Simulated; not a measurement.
**Abstraction of F: C2H2FN + SnH2F → C2H2N + SnH2F2**

Species: C2H2FN (fluoroacetonitrile) `N#CCF`, singlet; SnH2F `[F][SnH2]`, doublet; C2H2N `[CH2]C#N`, doublet; SnH2F2 `[F][SnH2][F]`, singlet. A radical takes F: the energy is the difference in strength between the C–F bond broken and the Sn–F bond made.

Shapes, held fixed at every level: PBE0-D4/def2-TZVP. Programs: an electronic-structure code. The zero-point and thermal change to 298 K, harmonic and unscaled (PBE0-D4/def2-TZVP), is -8.4 kJ/mol.

Question: Estimate ΔH(298 K) of this reaction.

Answer: B2PLYP/def2-TZVPP gives ΔH(298 K) = -84.1 kJ/mol; the levels span -96.2 to -61.2. The median of the levels is -82.7. No measured value is set beside it here. Spin contamination: C2H2N (⟨S²⟩ up to 0.93). Open shells run unrestricted. For atoms past krypton def2 sets carry core potentials with scalar relativity. Outer-core shells of Sn are correlated, in sets that cover them unevenly. Core time is wall time times threads, on shared x86 and Arm servers, and rough.

```csv
level,kind,ΔH(298 K) (kJ/mol),core time (sum over the molecules)
SPW92/def2-TZVPP,LDA,-61.2,4.9 s
PBE-D4/def2-TZVPP,GGA,-78.9,10 s
BHLYP-D4/def2-TZVPP,global hybrid,-92.9,11 s
PBE0-D4/def2-TZVPP,global hybrid,-81.3,11 s
r2SCAN0-D4/def2-TZVPP,global hybrid,-96.2,20 s
wB97M-V/def2-TZVPP,range-separated hybrid,-78.2,38 s
wB97X-V/def2-TZVPP,range-separated hybrid,-86.7,27 s
B2PLYP/def2-TZVPP,double hybrid,-84.1,17 s
```

Cost: 36 timed runs behind this (inputs of 4 to 6 atoms) took 0.45 to 36 s of wall time each (median 1.9 s), on 2 threads (processor not recorded). Of these: PBE0-D4/def2-TZVPP single point (4 runs), 0.95 to 2.4 s each; PBE0-D4/def2-TZVP vibrational analysis (4 runs), 9.5 to 36 s each. Each time covers all that its run computed. The program was a development build.
